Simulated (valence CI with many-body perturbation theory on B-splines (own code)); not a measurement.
The numbers below are computed, except where a source is named.
## Th16+: magnetic and hyperfine properties of the levels

Method: relativistic CI+MBPT: six valence electrons over a frozen Dirac-Fock core [Xe] 4f14, a basis of 7 s, 7 p, 8 d, 6 f, 4 g, 1 h functions for each j, with the one-electron correlation potential Σ1 (screened to all orders), the two-electron term Σ2, the three-electron term Σ3, Breit, model QED; selected single and double excitations, second order for the rest, scaled by the run's own slope (own B-spline code, finite nucleus).

No measured levels were compared; by estimate terms of the open shell hold to 2 to 4 % of their energy, and close levels can change places. Core correlation moves these levels by up to 2600 cm⁻¹, and in measured spectra 5 to 20 % of such shifts remained as error; rates that hang on mixing are uncertain with them. Not all symmetries were solved, so the list stops early. Among the levels kept, up to 670 cm⁻¹ of a level comes from second order outside the variational space, and about a tenth of that is noise between levels of different J, which matters for small intervals. Only levels of the ground parity were solved; by the run's estimate the other parity begins above the list, which can be wrong where configurations are misplaced.

A/g_I is the dipole constant over the nuclear g factor μ/I (μ in nuclear magnetons, uniformly magnetised nucleus), B/Q the quadrupole constant per barn. Both hold the static response of the core; the bare values leave it out. Large factors of s and p1/2 electrons are usually good to 5 to 10 %; those of open d and f shells near neutrality can be off by tens of per cent, and small factors of p3/2, d and f electrons come from cancelling terms and can be off by a factor of two or in sign, in half-filled shells by more. B is blank for J = 1/2, where it vanishes, and for nearly pure S terms. Energies count from the lowest level. Levels with J = 0 are left out.

Levels are named by their leading jj configuration (3d3/2^4 stands for four electrons in 3d with j = 3/2), which in mixed levels can hold well under half, so a name can repeat and another be missing.

```tsv
Level	E (cm⁻¹)	g	A/g_I (MHz)	A/g_I bare	B/Q (MHz/b)	B/Q bare
(5d3/2^4 5d5/2^2) J=4	0.0	1.295	1700	3200	6890	6120
(5d3/2^4 5d5/2^2) J=2	11198	1.310	1600	3170	-3460	-3010
(5d3/2^3 5d5/2^3) J=3	51016	1.394	-15.1	1810	237	181
(5d3/2^3 5d5/2^3) J=4	56734	1.159	2860	3580	6220	5660
```

(1) Take the isotope of mass number 229, with I = 5/2, μ = 0.46 μN and Q = 3.11 b. What is the hyperfine structure of (5d3/2^3 5d5/2^3) J=4?

## Answers

(1) From the table A = 525 MHz, B = 19300 MHz. Shifts from the centre of gravity in MHz: F = 3/2: 2920, F = 5/2: -1460, F = 7/2: -5410, F = 9/2: -6770, F = 11/2: -2750, F = 13/2: 10100.

The run behind this took 38 min (wall time) on one thread of Intel Xeon at 2.3 GHz. The host was shared with other jobs.
